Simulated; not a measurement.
Start from `B/C=C/B` and change one atom or group to get `B/C=C(/B)CF`.

PBE0-D4/def2-TZVP geometries, multiplicity 1. Each molecule was computed in one conformer, which needn't be the lowest.

| property | `B/C=C/B` |
| --- | --- |
| LUMO energy (PBE/def2-TZVPP) / eV | -4.07 |
| HOMO–LUMO gap (PBE0/def2-TZVPP) / eV | 5.48 |
| LUMO energy (ωB97M-V/def2-TZVPP) / eV | -1.09 |
| HOMO energy (PBE/def2-TZVPP) / eV | -7.51 |
| HOMO–LUMO gap (ωB97M-V/def2-TZVPP) / eV | 9.67 |
| HOMO energy (ωB97M-V/def2-TZVPP) / eV | -10.75 |

Task: What does the change do to each property? (Estimate.)

Result: the program gave:
```json
{"property": "LUMO energy (PBE/def2-TZVPP) / eV", "`B/C=C(/B)CF`": "-3.02", "shift": "1.05"}
{"property": "HOMO–LUMO gap (PBE0/def2-TZVPP) / eV", "`B/C=C(/B)CF`": "5.58", "shift": "0.10"}
{"property": "LUMO energy (ωB97M-V/def2-TZVPP) / eV", "`B/C=C(/B)CF`": "-0.13", "shift": "0.96"}
{"property": "HOMO energy (PBE/def2-TZVPP) / eV", "`B/C=C(/B)CF`": "-6.62", "shift": "0.89"}
{"property": "HOMO–LUMO gap (ωB97M-V/def2-TZVPP) / eV", "`B/C=C(/B)CF`": "9.69", "shift": "0.02"}
{"property": "HOMO energy (ωB97M-V/def2-TZVPP) / eV", "`B/C=C(/B)CF`": "-9.82", "shift": "0.93"}
```

With PBE0 the HOMO rises by 0.89 eV and the LUMO rises by 1.00 eV, so the gap widens by about 0.11 eV. PBE moves the HOMO by 0.89 eV and ωB97M-V by 0.93 eV.

Wall-clock times of runs on species here (10 to 13 atoms): PBE0-D4/def2-TZVPP single point (2 runs), 2.6 to 3.7 s each on 2 to 4 threads; B97M-V/def2-TZVPP single point, 9.5 s on 2 threads; PBE0-D4/def2-TZVP relaxation (2 runs), 36 to 61 s each on 2 to 4 threads; PBE0-D4/def2-TZVP vibrational analysis, 2 min on 2 threads. The processor was Arm Neoverse V1. The hosts were shared with other jobs. The program was a development build.
